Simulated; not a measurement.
Ideal-gas functions of ClF2H3Si2 (`F[SiH](F)[SiH2]Cl`) at 800 K and 1 bar, from a frequency run at PBE0-D4/def2-TZVP.

Molar mass 132.65 g/mol, point group C1 (symmetry number 1), electronic degeneracy 1, moments of inertia 107.259, 424.375, 492.045 u Å². Harmonic wavenumbers (cm⁻¹, unscaled): 33, 80, 174, 201, 318, 424, 501, 552, 680, 769, 815, 833, 884, 935, 947, 2232, 2245, 2250.

Use S(trans) = R[1.5 ln M + 2.5 ln T − 1.1517]; rotational temperatures θ = 24.2544 K / I; S(rot) = R[ln(√π/σ · √(T³/θAθBθC)) + 1.5]; for each mode x = 1.438777 ν̃/T, S = R[x/(eˣ − 1) − ln(1 − e⁻ˣ)] and H = RT x/(eˣ − 1); 1 cm⁻¹ = 0.0119627 kJ/mol; R = 8.31446 J/(mol·K).

Task: By hand: the entropy, in J/(mol·K).

Result: Translation 190.3. Rotation: θ = 0.2261, 0.0572, 0.0493 K, giving 131.2. Vibration, mode by mode: 31.80, 24.44, 18.01, 16.82, 13.07, 10.77, 9.46, 8.71, 7.14, 6.25, 5.84, 5.69, 5.28, 4.91, 4.82, 0.77, 0.75, 0.75, in all 175.3. Electronic 0.0. Sum 496.8 J/(mol·K).

Task: By hand: H − E and G − E in kJ/mol, counted from the electronic energy.

Result: Zero-point energy ½ × 14873 × 0.0119627 = 89.0; thermal vibration 62.7; translation, rotation and pV give 4 RT = 26.6. H − E = 178.3 kJ/mol, and G − E = 178.3 − 800 × 496.8/1000 = -219.1 kJ/mol.

Vibration gives 35 % of the entropy, 56.2 J/(mol·K) of it from the modes under 150 cm⁻¹: soft modes count most, and the harmonic formula is weakest for them. The sum counts one conformer and one mirror image; others add a mixing term.

Wall-clock times of runs on this molecule (8 atoms): PBE0-D4/def2-TZVP relaxation, 20 s; PBE0-D4/def2-TZVP vibrational analysis, 93 s. They ran on 4 threads of Arm Neoverse V1. The hosts were shared with other jobs. The program was a development build.
